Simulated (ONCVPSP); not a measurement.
Transferability test, ONCV potential for vanadium

| Property | Result |
| --- | --- |
| Element | V (Z = 23) |
| Generator | ONCVPSP 4.0.1 |
| Type | optimised norm-conserving Vanderbilt (ONCV) |
| Functional | PBEsol |
| Relativity | scalar-relativistic |
| Frozen core | [Ne] |
| Valence charge | 13 |
| Reference configuration | 3s2 3p6 3d3 4s2 |
| Partial waves | 3s+4s: rc 1.65 bohr, ncon 4, nbas 9, qcut 7.5 1/bohr, 2 projectors; 3p: rc 1.45 bohr, ncon 4, nbas 8, qcut 8 1/bohr, 3 projectors, debl 3.2 Ha; 3d: rc 1.95 bohr, ncon 3, nbas 8, qcut 8.1 1/bohr, 2 projectors, debl 0.5 Ha |
| Local potential | polynomial inside 1.20 bohr (lpopt 4, dvloc0 0 Ha) |
| Core correction | Teter function, fcfact 2, rcfact 1.6 |

Energies are relative to the spin-unpolarised reference configuration 3s2 3p6 3d3 4s2; without spin polarisation the order of configurations can differ from experiment. Not all tests gave a result: 1 of 4 tests not solved or not reliable.

```csv
valence configuration,charge,ΔE all-electron (eV),error AE − PS (meV)
3s2 3p6 3d3 4s1,+1,7.750,+0.5
3s2 3p6 3d3 4s0,+2,21.954,+2.4
3s2 3p6 3d2 4s0,+3,50.803,+83
```

Timing: the ONCVPSP run behind this took 5.9 s on one thread (processor not recorded).
